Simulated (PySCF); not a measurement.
Isomers of C5H7ClN2Si, mass 158.007 u with the commonest isotopes. Level of theory: CAM-B3LYP/def2-SVPD in PySCF (dipole) on a GFN2-xTB geometry, gas phase. One conformer each, none proved a minimum here; rigid rotors.

Task: Order these by out-of-plane moment Σ m c² = (Ia + Ib − Ic)/2, smallest first.
A. `[CH2:1]=[CH:2][c:3]1[c:4]([Cl:5])[n:6][cH:7][n:8]1[SiH3:9]` with C1–C2–C3–C4 -3°
B. `[CH2:1]=[C:2]([Cl:3])[c:4]1[cH:5][n:6][cH:7][n:8]1[SiH3:9]` with C1–C2–C4–C5 -19°
C. `[CH2:1]=[CH:2][Si@@H:3]([Cl:4])[n:5]1[cH:6][cH:7][cH:8][n:9]1` with C1–C2–Si3–Cl4 29°, C2–Si3–N5–C6 -144°

Result: A (3.04 u·Å²), B (11.99 u·Å²), C (25.40 u·Å²).

Task: Order these by dipole moment, smallest first.
A. `[CH2:1]=[CH:2][c:3]1[c:4]([Cl:5])[n:6][cH:7][n:8]1[SiH3:9]` with C1–C2–C3–C4 -3°
B. `[CH2:1]=[C:2]([Cl:3])[c:4]1[cH:5][n:6][cH:7][n:8]1[SiH3:9]` with C1–C2–C4–C5 -19°
C. `[CH2:1]=[CH:2][Si@@H:3]([Cl:4])[n:5]1[cH:6][cH:7][cH:8][n:9]1` with C1–C2–Si3–Cl4 29°, C2–Si3–N5–C6 -144°

Result: C (0.55 D), B (2.30 D), A (4.70 D).

Task: Order these by rotational constant C, smallest first.
A. `[CH2:1]=[CH:2][c:3]1[c:4]([Cl:5])[n:6][cH:7][n:8]1[SiH3:9]` with C1–C2–C3–C4 -3°
B. `[CH2:1]=[C:2]([Cl:3])[c:4]1[cH:5][n:6][cH:7][n:8]1[SiH3:9]` with C1–C2–C4–C5 -19°
C. `[CH2:1]=[CH:2][Si@@H:3]([Cl:4])[n:5]1[cH:6][cH:7][cH:8][n:9]1` with C1–C2–Si3–Cl4 29°, C2–Si3–N5–C6 -144°

Result: A (617.6 MHz), C (640.2 MHz), B (711.5 MHz).

```json
{"SMILES": "C=Cc1c(Cl)ncn1[SiH3]", "point group": "near Cs", "Ia (u·Å²)": "248.07", "Ib (u·Å²)": "576.25", "Ic (u·Å²)": "818.24", "κ": "-0.63", "μa (D)": "4.29", "μb (D)": "1.92", "μc (D)": "0.00"}
{"SMILES": "C=C(Cl)c1cncn1[SiH3]", "point group": "C1", "Ia (u·Å²)": "310.06", "Ib (u·Å²)": "424.26", "Ic (u·Å²)": "710.35", "κ": "0.04", "μa (D)": "1.82", "μb (D)": "1.27", "μc (D)": "0.58"}
{"SMILES": "C=C[Si@@H](Cl)n1cccn1", "point group": "C1", "Ia (u·Å²)": "251.10", "Ib (u·Å²)": "589.09", "Ic (u·Å²)": "789.39", "κ": "-0.68", "μa (D)": "0.36", "μb (D)": "0.38", "μc (D)": "0.16"}
```

Time and hardware: 3 timed runs behind this (TDDFT CAM-B3LYP/def2-SVPD; inputs of 16 atoms) needed 64 s to 2.4 min of wall time each, on one thread of Arm Neoverse N1 or Arm Neoverse V2. The hosts were shared with other jobs, which can slow a run.
